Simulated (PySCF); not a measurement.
## Rn²⁺: excitation energy

Rn²⁺ [Xe] 4f14 5d10 6s2 6p4 (3P) → Rn²⁺ [Xe] 4f14 5d10 6s2 6p3 7s1 (5S), as a difference of total energies. Calculation: PySCF 2.14, in aug-cc-pwCVDZ-PP with ECP60MDF (6s5p4d1f, 48 functions); scalar relativity through the core potential. Correlated levels: valence and next inner shell: nothing frozen outside the core potential. The calculations carry no spin-orbit coupling.

```tsv
method	excitation energy (eV)
UHF	12.122
MP2 (valence and next inner shell)	12.084
SCS-MP2 (valence and next inner shell)	12.215
CCSD (valence and next inner shell)	12.168
CCSD(T) (valence and next inner shell)	12.163
```

**Question.** How much does correlation contribute at CCSD(T) (valence and next inner shell)?

**Answer.** 12.163 − (12.122) = 0.041 eV, measured against UHF.

Spin-orbit coupling is strong in these open shells (close to jj coupling). The scalar numbers leave it out and a first-order estimate fails, so it can dominate the gap to the real levels.

The promoted electron is Rydberg-like, and one or two diffuse shells describe it only roughly, which tends to raise the upper state.
